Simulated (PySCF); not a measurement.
**[Eu(HCOO)3]− at several levels of theory**

Computed with PySCF 2.14.0 (density fitting, no spin-orbit coupling) at the geometry relaxed with PBE0:

```xyz
13
[Eu(HCOO)3]− (singlet in the valence; each metal's 4f electrons, 7 of them, lie in its core potential, out of spins and levels)
Eu    0.0000    0.0000    0.0000
O     2.3262    0.2425    1.0871
O     2.3262   -0.2425   -1.0871
C     2.8989    0.0000    0.0000
H     4.0244    0.0000    0.0000
O    -1.3731    1.8933    1.0871
O    -0.9531    2.1358   -1.0871
C    -1.4495    2.5106    0.0000
H    -2.0122    3.4853    0.0000
O    -0.9531   -2.1358    1.0871
O    -1.3731   -1.8933   -1.0871
C    -1.4495   -2.5105    0.0000
H    -2.0122   -3.4852    0.0000
```

```
level                                                              basis    state  HOMO (eV)  gap (eV)  charge on Eu1 (e)  population of f-type functions on Eu1 (polarisation alone where 4f lies in the core)  dipole about the centre of mass (D)  largest force component (eV/Å)
 PBE0      Eu lcecp-0-SVP with ECP53, O def2-SVP, C def2-SVP, H def2-SVP  singlet          –         –               0.84                                                                                  0.03                                 0.00                            0.01
B3LYP                                                           the same  singlet          –         –               0.76                                                                                  0.03                                 0.00                            0.37
 PBE0  Eu lcecp-0-TZVP with ECP53, O def2-TZVP, C def2-TZVP, H def2-TZVP  singlet          –         –               1.24                                                                                  0.04                                 0.00                            0.32
```

In the lcecp rows the 4f levels are missing from HOMO and gap, and the state counts the valence alone.

Charges are Mulliken's, which hang on the basis. The relaxation used the grid (50, 194), these runs (75, 302) or, all-electron (x2c bases, spin-free X2C Hamiltonian), (99, 590).

**Question.** What does PBE with Eu lcecp-0-SVP with ECP53, O def2-SVP, C def2-SVP, H def2-SVP give here?

**Answer.** state singlet, charge on Eu1 (e) 0.64, population of f-type functions on Eu1 (polarisation alone where 4f lies in the core) 0.03, dipole about the centre of mass (D) 0.00, largest force component (eV/Å) 1.05. Time: 26 s on 4 threads of AMD EPYC (Zen 3), with other jobs on the host, from an already converged density.

An lcecp potential fixes the number of 4f electrons, so in runs with it no electron can move into or out of that shell.
